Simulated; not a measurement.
Question: Isoelectronic series with 50 electrons, each ion in its NIST ground configuration. All-electron calculation, scalar-relativistic Kohn-Sham, LDA (Slater exchange, Perdew-Wang correlation), spin-polarised, spherical densities, point nucleus; open shells are filled with parallel spins first (spin-orbit coupling, left out, can overturn this in heavy ions). Program: a radial shooting solver on a logarithmic mesh with Libxc functionals. Total energies (hartree) and mean radii <r> (bohr):

| ion | configuration | E (hartree) | 4d down | 4d up |
|---|---|---|---|---|
| Sn | [Kr] 4d10 5s2 5p2 | -6171.88575 | 1.098 | 1.104 |
| Ce8+ | [Kr] 4d10 5s2 5p2 | -8838.3001 | 0.7283 | 0.7302 |
| W24+ | [Kr] 4d10 4f4 | -15885.5464 | 0.4662 | 0.4654 |
| Pb32+ | [Kr] 4d10 4f4 | -20342.2269 | 0.3922 | 0.3915 |
| Th40+ | [Kr] 4d10 4f4 | -25494.4799 | 0.3385 | 0.3380 |
| Cf48+ | [Kr] 4d10 4f4 | -31426.9878 | 0.2976 | 0.2972 |

Estimate the row of Dy16+ ([Kr] 4d10 4f4).

Answer: E (hartree) -12064.4318; 4d down 0.5753; 4d up 0.5744.

Timing: 7 timed runs behind this took 0.16 to 0.24 s of wall time each (median 0.2 s), on one thread (processor not recorded).
